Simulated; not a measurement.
Rf12+, configuration [Rn] 5f3 6d1 7s2 (not the ground configuration). Calculated with a radial shooting solver on a logarithmic mesh with Libxc functionals: Dirac Kohn-Sham, BLYP, spin-unpolarised, spherical densities, finite nucleus; open shells are shared between the two j in proportion to 2j + 1; Fermi nuclear charge, rms radius 5.95 fm (estimated from 0.836 A^(1/3) + 0.57 fm).

Unscreened Slater integrals over Kohn-Sham orbitals (cm^-1). Large and small components are both included.

integral,value
"F0(7s1/2,7s1/2)",110010
"F0(7s1/2,6d5/2)",121710
"G2(7s1/2,6d5/2)",32672
"F0(7s1/2,6d3/2)",122700
"G2(7s1/2,6d3/2)",29383
"F0(7s1/2,6p3/2)",126370
"G1(7s1/2,6p3/2)",17955
"F0(6d5/2,6d5/2)",143510
"F2(6d5/2,6d5/2)",78384
"F4(6d5/2,6d5/2)",54534
"F0(6d5/2,6d3/2)",145510
"F2(6d5/2,6d3/2)",79346
"G2(6d5/2,6d3/2)",79008
"G4(6d5/2,6d3/2)",54982
"F0(6d5/2,6p3/2)",152890
"F2(6d5/2,6p3/2)",81498
"G1(6d5/2,6p3/2)",97912
"G3(6d5/2,6p3/2)",62990
"F0(6d3/2,6d3/2)",147640
"F2(6d3/2,6d3/2)",80590
"F0(6d3/2,6p3/2)",155540
"F2(6d3/2,6p3/2)",83776
"G1(6d3/2,6p3/2)",103500
"G3(6d3/2,6p3/2)",66449
"F0(6p3/2,6p3/2)",165540
"F2(6p3/2,6p3/2)",91075

Time and hardware: the run behind this took 0.18 s (wall time) on one thread (processor not recorded).
